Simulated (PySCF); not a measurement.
Species: Nb(NEt)Br3, C₂H₅Br₃NNb (singlet state).
Bonds: Nb1–N2, Nb1–Br10, Nb1–Br11, Nb1–Br12, N2–C3, C3–C4. Hydrogens: H5, H6 on C3; H7, H8, H9 on C4.

The closed-shell ground state was solved at several levels (PySCF, density fitting, gas phase). Geometry: PBE0-D3(BJ)/def2-SVP; no solvent, vibrations or thermal averaging. Atoms past krypton carry effective core potentials; spin–orbit coupling is left out.

| level | basis functions | total energy (Eh) | HOMO (eV) | LUMO (eV) | gap (eV) | dipole (D) |
| --- | --- | --- | --- | --- | --- | --- |
| PBE0/pcSseg-1 (def2-TZVP on Nb) | 239 | -7911.7683 | -8.02 | -2.82 | 5.20 | 2.88 |
| B3LYP/def2-SVPD | 257 | -7912.7355 | -7.76 | -3.01 | 4.75 | 2.72 |

Task: Estimate the row for KT2/pcSseg-1 (def2-TZVP on Nb), a basis of 239 functions; the other rows only guide the guess.

Result: Total energy -7944.6411 Eh, HOMO -6.82 eV, LUMO -3.63 eV, gap 3.19 eV, dipole 2.80 D.

Task: Over all these levels, which gives the widest orbital gap and which the narrowest?

Result: PBE0/pcSseg-1 (def2-TZVP on Nb) (global hybrid, 25 % exact exchange) has the widest, 5.20 eV, and KT2/pcSseg-1 (def2-TZVP on Nb) (GGA) the narrowest, 3.19 eV. The two share the basis. From the narrowest to the widest the HOMO moves by -1.20 eV and the LUMO by +0.81 eV.

Task: How far do the dipole and the HOMO energy spread over the levels?

Result: The dipole runs from 2.72 to 2.88 D (mean 2.80 D) and the HOMO from -8.02 to -6.82 eV.

Wall-clock times with 12 atoms in the input: PBE0/pcSseg-1 Nb:def2-TZVP NMR shielding, 87 s; KT2/pcSseg-1 Nb:def2-TZVP NMR shielding, 2.4 min; TDDFT B3LYP/def2-SVPD, 8.2 min. They ran on one thread of Arm Neoverse V1. The times give a sense of scale, and aren't a controlled comparison. The hosts were shared, so the times are rough.
